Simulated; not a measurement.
Species: Zn II. Configuration: [Ar] 3d10 4s1.

Method: scalar-relativistic Kohn-Sham, LDA (Slater exchange, Perdew-Wang correlation), spin-polarised, spherical densities, point nucleus; open shells are filled with parallel spins first; computed with a radial shooting solver on a logarithmic mesh with Libxc functionals.

Energy parts (hartree):
| part | energy |
|---|---|
| total | -1792.95574 |
| kinetic | 1820.78741 |
| electron-nucleus | -4313.27591 |
| Hartree | 768.08850 |
| exchange-correlation | -68.55573 |

Orbitals (lengths in bohr, moments of r in powers of bohr; <r^-3> diverges for s and p1/2):
| orbital | occ. | eigenvalue (hartree) | <r^2> | <r^-3> |
|---|---|---|---|---|
| 1s up | 1 | -349.7419 | 0.003415 | - |
| 1s down | 1 | -349.7399 | 0.003415 | - |
| 2s up | 1 | -42.83860 | 0.06059 | - |
| 2s down | 1 | -42.83854 | 0.06059 | - |
| 2p up | 3 | -37.22704 | 0.04830 | 793.5 |
| 2p down | 3 | -37.22667 | 0.04830 | 793.5 |
| 3s up | 1 | -5.08376 | 0.5394 | - |
| 3s down | 1 | -5.08275 | 0.5387 | - |
| 3p up | 3 | -3.41748 | 0.6048 | 103.1 |
| 3p down | 3 | -3.41572 | 0.6030 | 103.2 |
| 3d up | 5 | -0.74100 | 1.095 | 9.491 |
| 3d down | 5 | -0.73362 | 1.059 | 9.621 |
| 4s up | 1 | -0.54327 | 6.439 | - |
| 4s down | 0 | -0.50352 | 6.578 | - |
| 4p up | 0 | -0.30757 | 10.64 | 4.642 |
| 4p down | 0 | -0.27296 | 11.61 | 4.309 |
| 5s up | 0 | -0.13029 | 45.96 | - |
| 5s down | 0 | -0.12428 | 49.25 | - |

The highest occupied level is 4s up at -14.783 eV. Spin moment in Bohr magnetons: 1. For comparison, the ionisation energy in NIST's Atomic Spectra Database is 17.964 eV (measured). In exact Kohn-Sham theory the highest level is minus the ionisation energy, but local and semilocal functionals leave it too shallow, through self-interaction and a potential that decays too fast; potentials with the right tail come closer. The density falls to 0.001 e/bohr^3 at r = 3.61 bohr.

Cost: the run behind this took 0.25 s (wall time) on one thread (processor not recorded).
